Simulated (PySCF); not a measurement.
Methyl 2-hexynoate, C₇H₁₀O₂.
Cartesian coordinates in Å at the PBE0-D3(BJ)/def2-SVP level; atoms count from 1:
```xyz
19
C7H10O2 angstrom
C     -2.8328    1.1340   -0.2231
C     -2.8032   -0.3818   -0.1319
C     -1.6063   -1.0142   -0.8514
C     -0.3180   -0.6108   -0.3111
C      0.7464   -0.2601    0.1542
C      1.9734    0.2299    0.7447
O      2.0403    1.1696    1.4945
O      3.0289   -0.4905    0.3523
C      4.2772   -0.0708    0.8752
H     -3.7012    1.5464    0.3117
H     -2.8944    1.4706   -1.2706
H     -1.9256    1.5756    0.2177
H     -3.7221   -0.8082   -0.5670
H     -2.7861   -0.6956    0.9249
H     -1.6746   -2.1148   -0.8129
H     -1.6285   -0.7478   -1.9236
H      4.2772   -0.1144    1.9744
H      5.0264   -0.7583    0.4661
H      4.5026    0.9625    0.5714
```

Level of theory: TDDFT CAM-B3LYP/def2-SVPD, vertical, gas phase, core orbitals frozen in the response (PySCF).

Transition dipole moments from the ground state, in atomic units and in the frame of the coordinates above (overall signs are arbitrary), for the states with f of 0.002 or more among the lowest 6:

```json
{"state": "S3", "E (hartree)": "0.2184", "μx": "-0.787", "μy": "-0.269", "μz": "-0.383"}
{"state": "S5", "E (hartree)": "0.2717", "μx": "0.768", "μy": "-0.324", "μz": "-0.134"}
{"state": "S6", "E (hartree)": "0.2782", "μx": "-0.364", "μy": "0.018", "μz": "-0.043"}
```

Task: Work out the oscillator strengths.

Result: f = (2/3) ΔE |μ|² with ΔE in hartree (27.2114 eV).

```
state  |μ|² (au)  |μ| (D)      f
   S3      0.838     2.33  0.122
   S5      0.712     2.15  0.129
   S6      0.135     0.93  0.025
```

Task: Which bond between heavy atoms lies closest to the direction of the S5 transition dipole?

Result: C6–O8, at 14° from it; next C2–C3 at 19°.

Task: What angle do the transition dipoles of S3 and S5 make?

Result: |cos θ| = |μa·μb| / (|μa| |μb|) = 0.60, so θ ≈ 53° (taken between 0 and 90°, since the signs are arbitrary).

Task: What peak molar absorption coefficient would the strongest computed level give as a lone Gaussian band 0.3 eV wide at half height?

Result: ε(max) = 2.175×10⁸ f / FWHM, with the width in cm⁻¹. S5: 2.175×10⁸ × 0.1290 / 2420 ≈ 12000 L mol⁻¹ cm⁻¹.

One conformer stands for the species.

Cost: the TDDFT CAM-B3LYP/def2-SVPD run behind this (19 atoms in its input) took 2.1 min (wall time) on one thread (processor not recorded).
